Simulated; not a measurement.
Series InEt2X: r2SCAN-D4/def2-TZVP single points on relaxed structures, gas phase. Core potentials for In, no spin–orbit coupling. Binding counts from free atoms in the multiplicity of their measured ground term, without zero-point energy. A dash marks a value that wasn't run or was left out as unsound. The structures are stationary points that may keep the symmetry of their start. Remarks come from the PBE and PBE0 runs and from stability tests at other levels; not every state was tested. HOMO above LUMO (over both spins in singlets and doublets, within one spin in higher multiplets; at PBE or PBE0), or a gap under 0.15 eV within one spin, warns that the state may not be the lowest or that an electron is smeared out.

```csv
species,atoms,state,geometry,HOMO (eV),LUMO (eV),gap (eV),vertical triplet (eV),binding per atom (eV),point group (within 0.1 Å),remarks
InEt2Br (C4H10BrIn),16,singlet,PBE0-D4/def2-SVP,-6.17,-1.76,4.40,3.97,3.74,C2,–
InEt2(NMe2) (C6H16InN),24,singlet,PBE0-D4/def2-SVP,-4.58,-1.15,3.44,3.25,3.82,C2,gap within one spin near zero at PBE or PBE0 (triplet)
InEt2(nPr) (C7H17In),25,singlet,PBE-D4/def2-SVP,-5.47,-1.57,3.91,3.48,3.88,–,"gap within one spin near zero at PBE or PBE0 (triplet), HOMO above LUMO (triplet)"
InEt2(OiPr) (C7H17InO),26,singlet,PBE0-D4/def2-SVP,-5.66,-1.36,4.29,3.99,3.94,–,gap within one spin near zero at PBE or PBE0 (triplet)
InEt2(iBu) (C8H19In),28,singlet,r2SCAN-D4/def2-SVP,-5.45,-1.47,3.98,–,3.93,–,"gap within one spin near zero at PBE or PBE0 (triplet), HOMO above LUMO (triplet)"
```

The gap (eV) runs from 3.44 (InEt2(NMe2)) to 4.40 (InEt2Br). The vertical triplet (eV) runs from 3.25 (InEt2(NMe2)) to 3.99 (InEt2(OiPr)).

Cost: 19 of the runs behind this (inputs of 16 to 28 atoms) needed 1.7 s to 3 min of wall time each (median 14 s), on 2 to 4 threads of various AMD EPYC, Arm Neoverse and Intel Xeon processors, plus one NVIDIA H100 GPU for 3 of the runs. The hosts and some GPUs were shared, and the program was a development build.
